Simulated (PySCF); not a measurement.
Atom-mapped SMILES (the numbers label the heavy atoms): `[CH3:1][C:2]([CH3:3])([CH3:4])[SiH2:5][C:6]([F:7])=[C:8]([F:9])[F:10]` (H(Xn): hydrogen on atom n).

Geometry: PBE0-D3(BJ)/def2-SVP; GIAO absolute shieldings from PySCF, gas phase, non-relativistic, averaged over equivalent atoms.

At PBE0/pcSseg-1 (232 basis functions, 53 s wall time on 1 thread of an Arm Neoverse V2, shared host):
| atoms | σ (ppm) |
| --- | --- |
| C8 | 12.8 |
| C6 | 51.4 |
| C1/C3/C4 | 156.5 |
| C2 | 166.3 |
| Si5 | 387.3 |
| F10 | 257.6 |
| F9 | 290.0 |
| F7 | 386.2 |
| H(Si5) | 27.00 |
| H(C1)/H(C3)/H(C4) | 30.18 |

Question: Predict the values at B3LYP/pcSseg-1 on the same geometry.

Answer: 
| atoms | σ at B3LYP/pcSseg-1 | change |
| --- | --- | --- |
| C8 | 5.4 | -7.4 |
| C6 | 43.8 | -7.6 |
| C1/C3/C4 | 150.7 | -5.8 |
| C2 | 159.3 | -7.0 |
| Si5 | 373.7 | -13.6 |
| F10 | 255.2 | -2.4 |
| F9 | 287.3 | -2.7 |
| F7 | 381.9 | -4.3 |
| H(Si5) | 27.22 | +0.22 |
| H(C1)/H(C3)/H(C4) | 30.29 | +0.11 |

The largest change is at Si5 (silicon bonded to 2 C, 2 H). Cost: 232 basis functions, 51 s wall time on 1 thread of an Arm Neoverse V2, shared host. The order of the carbon signals is the same at both levels.
